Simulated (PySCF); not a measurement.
## Finite-field polarisability of Ne⁺ (neon, charge +1)

[He] 2s2 2p5, 2P determinant. All numbers are calculated (PySCF 2.14, no relativity, point nucleus, in dyall-acv3z (15s9p4d2f, 76 functions)). Frozen: 1s2. Energy changes in a uniform field (μhartree):

```tsv
axis	F (au)	HF	MP2	CCSD	CCSD(T)
x	0.012	-92.495	-95.998	-95.709	-96.031
x	0.024	-369.999	-384.020	-382.861	-384.150
y	0.013	-99.763	-105.075	-104.865	-105.368
y	0.026	-399.125	-420.391	-419.552	-421.564
```

By symmetry the remaining axis equals y.

(1) Derive α along x at CCSD(T) from the two fields.

(2) And the mean polarisability at each level?

Answers

(1) With ΔE = −αF²/2 − γF⁴/24, α = −(16 ΔE(F) − ΔE(2F))/(6F²) = 1.334 bohr³.

(2) The components xx, yy, zz at CCSD(T) are 1.334, 1.247, 1.247, the third axis being equal by symmetry to one of the two computed. Means: HF 1.215, MP2 1.273, CCSD 1.270, CCSD(T) 1.276 bohr³.
